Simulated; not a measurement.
Species: Db2+. Configuration: [Rn] 5f14 6d2 7s1 (the NIST ground configuration). Method: Dirac Kohn-Sham, PBE, spin-unpolarised, spherical densities, finite nucleus; open shells fill j = l - 1/2 first; Fermi nuclear charge, rms radius 5.96 fm (estimated from 0.836 A^(1/3) + 0.57 fm); computed with a radial shooting solver on a logarithmic mesh with Libxc functionals.

Normalised radial functions P(r) = r R(r) (large component), r in bohr:

| r | 6p1/2 | 7s1/2 | 6d3/2 |
|---|---|---|---|
| 0.002648 | 0.0589 | 0.0588 | 0.0004 |
| 0.004246 | 0.0886 | 0.0601 | 0.0011 |
| 0.006753 | 0.1309 | 0.0469 | 0.0032 |
| 0.01083 | 0.1836 | 0.0099 | 0.0091 |
| 0.01722 | 0.2188 | -0.0469 | 0.0249 |
| 0.02738 | 0.1701 | -0.0875 | 0.0613 |
| 0.0439 | -0.0402 | -0.0381 | 0.1247 |
| 0.06982 | -0.2835 | 0.0936 | 0.1680 |
| 0.1119 | -0.1103 | 0.0740 | 0.0609 |
| 0.178 | 0.3861 | -0.1490 | -0.1863 |
| 0.2854 | -0.0096 | 0.0045 | -0.1226 |
| 0.4539 | -0.5806 | 0.2191 | 0.2982 |
| 0.722 | 0.4316 | -0.2445 | 0.1391 |
| 1.157 | 1.0758 | -0.1907 | -0.5338 |
| 1.841 | 0.4999 | 0.5212 | -0.7575 |
| 2.951 | 0.0680 | 0.6550 | -0.4563 |
| 4.694 | 0.0020 | 0.2307 | -0.1207 |
| 7.525 | 0.0000 | 0.0179 | -0.0086 |

6p1/2: eigenvalue -71.680 eV, 4 radial nodes at r = 0.0410, 0.124, 0.284, 0.622 bohr, <r> = 1.22 bohr, 90 % of the charge inside 1.75 bohr. 7s1/2: eigenvalue -20.444 eV, 6 radial nodes at r = 0.0118, 0.0507, 0.131, 0.284, 0.586, 1.32 bohr, <r> = 2.78 bohr, 90 % of the charge inside 3.97 bohr. 6d3/2: eigenvalue -19.255 eV, 3 radial nodes at r = 0.126, 0.328, 0.800 bohr, <r> = 2.10 bohr, 90 % of the charge inside 3.19 bohr.

The run behind this took 0.29 s of wall time on one thread (processor not recorded).
